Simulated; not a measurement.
Reactions of CH3BrClInO, SMILES `C[O][In]([Cl])[Br]`.

Calculated with an electronic-structure code (gas phase, PBE0-D4/def2-TZVP geometries, no zero-point term in ΔE). CBS: MP2 limit from def2 TZ/QZ plus the TZ coupled-cluster correction, frozen cores. This one scheme is used for every species, atoms too. Functionals use def2-TZVPP. B3LYP here is the variant with VWN-RPA as its local correlation; programs differ in this. No spin–orbit coupling; open shells (•) take unrestricted orbitals. Spin–orbit coupling would lower the free atoms: a little for C, Cl, O; clearly for Br; strongly for In. Elements past krypton have def2 core potentials. For Br, In outer-core shells are correlated without core-valence functions, so the limit isn't a true one: a few kJ/mol of doubt a bond, and 10 to 20 or more in all where bonds break to atoms. Scalar relativity is left out up to krypton. Each species was taken in one conformer, which may not be the lowest.

```json
{"reaction": "`C[O][In]([Cl])[Br]` + H–F → `C[O][In]([F])[Cl]` + HBr", "CCSD(T)/CBS(def2) (kJ/mol)": "87"}
{"reaction": "`C[O][In]([Cl])[Br]` → `[CH2]` (triplet) + `[OH][In]([Cl])[Br]`", "CCSD(T)/CBS(def2) (kJ/mol)": "374"}
{"reaction": "`C[O][In]([Cl])[Br]` + H₂O → `[OH][In]([Cl])[Br]` + CH₃OH", "CCSD(T)/CBS(def2) (kJ/mol)": "?"}
{"reaction": "`C[O][In]([Cl])[Br]` + HBr → `[Cl][In]([Br])[Br]` + CH₃OH", "CCSD(T)/CBS(def2) (kJ/mol)": "-106"}
{"reaction": "`C[O][In]([Cl])[Br]` + `N=C(O)O` → `COC(=N)O` + `[OH][In]([Cl])[Br]`", "CCSD(T)/CBS(def2) (kJ/mol)": "-21"}
{"reaction": "`C[O][In]([Cl])[Br]` → Br• + C• + Cl• + 3 H• + In• + O•", "CCSD(T)/CBS(def2) (kJ/mol)": "2592"}
{"reaction": "`C[O][In]([Cl])[Br]` + H₂ → `C[O][InH][Br]` + HCl", "CCSD(T)/CBS(def2) (kJ/mol)": "81"}
{"reaction": "`C[O][In]([Cl])[Br]` + CH₄ → `C[O][In]([CH3])[Cl]` + HBr", "CCSD(T)/CBS(def2) (kJ/mol)": "?"}
{"reaction": "`C[O][In]([Cl])[Br]` + CH₄ → `[CH3][In]([Cl])[Br]` + CH₃OH", "CCSD(T)/CBS(def2) (kJ/mol)": "?"}
{"reaction": "`C[O][In]([Cl])[Br]` + `O[Si@@H](Cl)[Si@@H](O)Cl` → `CO[Si@H](Cl)[Si@H](O)Cl` + `[OH][In]([Cl])[Br]`", "CCSD(T)/CBS(def2) (kJ/mol)": "-10"}
```

Fill in the missing values. (An estimate is asked.)

Computed: `C[O][In]([Cl])[Br]` + H₂O → `[OH][In]([Cl])[Br]` + CH₃OH: -0.7 kJ/mol; `C[O][In]([Cl])[Br]` + CH₄ → `C[O][In]([CH3])[Cl]` + HBr: +132.4 kJ/mol; `C[O][In]([Cl])[Br]` + CH₄ → `[CH3][In]([Cl])[Br]` + CH₃OH: +27.4 kJ/mol.

Largest T1 diagnostic: 0.016, for `C[O][In]([F])[Cl]`.

Wall-clock times of runs on species here (2 to 13 atoms): PBE0-D4/def2-TZVPP single point (19 runs), 0.05 to 13 s each on 2 to 4 threads, plus one NVIDIA H100 GPU for 2 of the runs; CCSD(T)/def2-TZVPP single point (19 runs), 0.1 s to 5.1 min each on 2 to 4 threads, plus one NVIDIA H100 GPU for 3 of the runs; PBE0-D4/def2-TZVP relaxation (19 runs), 0.15 s to 2.4 min each on 2 to 4 threads, plus one NVIDIA H100 GPU for 3 of the runs; PBE0-D4/def2-TZVP vibrational analysis (16 runs), 0.15 s to 3.6 min each on 2 to 4 threads, plus one NVIDIA H100 GPU for one of the runs. They ran on various AMD EPYC and Arm Neoverse processors (where recorded). Some hosts and some GPUs were shared, so the times are rough. The program was a development build.
